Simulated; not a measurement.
Values are calculated unless marked as measured or tabulated.
The astatine ion At3+, configuration [Hg] 6p2 (the NIST ground configuration).

Code: a radial shooting solver on a logarithmic mesh with Libxc functionals. Model: Dirac Kohn-Sham, exchange-only B88, spin-unpolarised, spherical densities, finite nucleus; open shells fill j = l - 1/2 first; Fermi nuclear charge, rms radius 5.5391 fm.

Energy parts (hartree):
| part | energy |
|---|---|
| total | -22914.2383 |
| kinetic | 27021.0502 |
| electron-nucleus | -58191.6232 |
| Hartree | 8667.6202 |
| exchange | -411.2855 |

Orbitals (lengths in bohr, moments of r in powers of bohr):
orbital  occ.  eigenvalue (hartree)      <r^2>
1s1/2       2             -3517.198  0.0003254
2s1/2       2             -637.9269   0.004856
2p1/2       2             -613.8745   0.003394
2p3/2       4             -518.3112   0.004570
3s1/2       2             -156.3880    0.03142
3p1/2       2             -145.4120    0.02843
3p3/2       4             -123.8704    0.03470
3d3/2       4             -105.8681    0.02632
3d5/2       6             -101.3373    0.02801
4s1/2       2             -37.59590     0.1490
4p1/2       2             -32.76543     0.1503
4p3/2       4             -27.38463     0.1803
4d3/2       4             -19.52223     0.1847
4d5/2       6             -18.51877     0.1948
4f5/2       6              -8.27201     0.2044
4f7/2       8              -8.03326     0.2102
5s1/2       2              -7.84032     0.6973
5p1/2       2              -6.11110     0.7834
5p3/2       4              -5.01249     0.9525
5d3/2       4              -2.54710      1.379
5d5/2       6              -2.40200      1.471
6s1/2       2              -1.66533      3.881
6p1/2       2              -1.24005      5.079
6p3/2       0              -1.09037      6.190
7s1/2       0              -0.61735      18.19
6d3/2       0              -0.61150      12.27
6d5/2       0              -0.59758      12.86
5f5/2       0              -0.44230      11.23
5f7/2       0              -0.43897      11.54

The highest occupied level is 6p1/2 at -33.744 eV. For comparison, the ionisation energy in NIST's Atomic Spectra Database is 39.650 eV (semi-empirical). In exact Kohn-Sham theory the highest level is minus the ionisation energy, but local and semilocal functionals leave it too shallow, through self-interaction and a potential that decays too fast; potentials with the right tail come closer. The density falls to 0.001 e/bohr^3 at r = 3.67 bohr. Summed over all electrons, <r^2> = 45.74 bohr^2, which gives a Langevin (diamagnetic) susceptibility term of -36.2 x 10^-6 cm^3/mol.

Beside tabulated values, note that spin-unpolarised runs miss the spin-polarisation part of the exchange energy of open shells.

Run time: the calculation behind this took 0.22 s of wall time on one thread (processor not recorded).
